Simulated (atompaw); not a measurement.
Plane-wave convergence, PAW (atompaw) potential for Mo (Z = 42)

```json
{
 "Element": "Mo (Z = 42)",
 "Generator": "atompaw 4.2.0.5",
 "Type": "PAW",
 "Functional": "PBE",
 "Relativity": "scalar-relativistic",
 "Frozen core": "[Kr]",
 "Valence charge": "6",
 "Reference configuration": "4d5 5s1 5p0",
 "Partial waves": "5s (bound): rc 3.00 bohr; 5s channel at 0.25 Ry: rc 2.25 bohr; 5p (bound, empty): rc 3.00 bohr; 5p channel at 0.6 Ry: rc 3.00 bohr; 4d (bound): rc 3.00 bohr; 4d channel at 4.9 Ry: rc 2.20 bohr",
 "Local potential": "troulliermartins scheme with l = 3 at 0 Ry, radius 2.25 bohr",
 "Core correction": "smooth core density matched at 2.50 bohr",
 "Augmentation charge": "sinc compensation charge, radius 2.45 bohr; PAW radius 3.00 bohr; waves and projectors: custom polynom2 7 10 vanderbiltortho"
}
```

The pseudo-atom Hamiltonian at the reference potential is diagonalised in spherical Bessel functions j_l(qr) that vanish at 20 bohr, with q² up to the cutoff. All-electron valence levels (Ry): 5s -0.3004, 5p -0.0767, 4d -0.2758.

Question: How do the lowest levels (Ry) of each channel move with the cutoff, and are there ghosts?

Answer:

```json
{"cutoff (Ry)": "8", "s #1": "-0.8522", "s #2": "-0.3002", "p #1": "-0.0766", "d #1": "-0.2552", "d #2": "0.0559", "f #1": "0.1048", "Σ f·Δε (mRy)": "103.3"}
{"cutoff (Ry)": "12", "s #1": "-0.9990", "s #2": "-0.3003", "p #1": "-0.0766", "d #1": "-0.2727", "d #2": "0.0552", "f #1": "0.1048", "Σ f·Δε (mRy)": "15.5"}
{"cutoff (Ry)": "15", "s #1": "-1.1736", "s #2": "-0.3003", "p #1": "-0.0766", "d #1": "-0.2736", "d #2": "0.0551", "f #1": "0.1048", "Σ f·Δε (mRy)": "11.3"}
{"cutoff (Ry)": "21", "s #1": "-1.4387", "s #2": "-0.3004", "p #1": "-0.0766", "d #1": "-0.2749", "d #2": "0.0551", "f #1": "0.1048", "Σ f·Δε (mRy)": "4.5"}
{"cutoff (Ry)": "25", "s #1": "-1.4518", "s #2": "-0.3004", "p #1": "-0.0766", "d #1": "-0.2753", "d #2": "0.0551", "f #1": "0.1048", "Σ f·Δε (mRy)": "2.8"}
{"cutoff (Ry)": "35", "s #1": "-1.4535", "s #2": "-0.3004", "p #1": "-0.0766", "d #1": "-0.2756", "d #2": "0.0551", "f #1": "0.1048", "Σ f·Δε (mRy)": "1.0"}
{"cutoff (Ry)": "40", "s #1": "-1.4539", "s #2": "-0.3004", "p #1": "-0.0766", "d #1": "-0.2757", "d #2": "0.0551", "f #1": "0.1048", "Σ f·Δε (mRy)": "0.8"}
{"cutoff (Ry)": "50", "s #1": "-1.4541", "s #2": "-0.3004", "p #1": "-0.0766", "d #1": "-0.2758", "d #2": "0.0551", "f #1": "0.1048", "Σ f·Δε (mRy)": "0.3"}
{"cutoff (Ry)": "400", "s #1": "-1.4551", "s #2": "-0.3004", "p #1": "-0.0766", "d #1": "-0.2758", "d #2": "0.0551", "f #1": "0.1048", "Σ f·Δε (mRy)": "0.0"}
```

Result: ghost state, extra bound levels that the all-electron valence spectrum of the same l lacks: s at -19.8 eV (a true bound ghost makes a file unfit for plane-wave use); 10 mRy is reached at 18 Ry and 1 mRy at 40 Ry.

The atompaw run behind this took 5.2 s of wall time on one thread (processor not recorded).
